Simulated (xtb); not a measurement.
The aim was a calculation of F, doublet, atoms displaced at random by about 0.06 Å a coordinate with GFN2-xTB (xtb 6.7.1).

xtb was given this input:
```
$ xtb mol.xyz --gfn 2 --chrg 0 --uhf 1 --ohess --alpb bezene --json

# file mol.xyz
1

F     -0.08870483     0.02235886    -0.02549392
```

It wrote (shortened):

```
   ID    Z sym.   atoms
    1    9 F      1

           -------------------------------------------------
          |                Calculation Setup                |
           -------------------------------------------------

########################################################################
[ERROR] Program stopped due to fatal error
-2- Could not setup defaults
-1- solv_model_loadInternalParam: solvent: 'bezene' is not parametrized
########################################################################
```

Q: Find the mistake and give the fix.

A: The solvent name is misspelt. The program stops before any SCF cycle: `-1- solv_model_loadInternalParam: solvent: 'bezene' is not parametrized`. Mend: a solvent from the ALPB list, or none as in the mended run.
```diff
-$ xtb mol.xyz --gfn 2 --chrg 0 --uhf 1 --ohess --alpb bezene --json
+$ xtb mol.xyz --gfn 2 --chrg 0 --uhf 1 --ohess --json
```
The mended run converges to -4.61934 Eh.
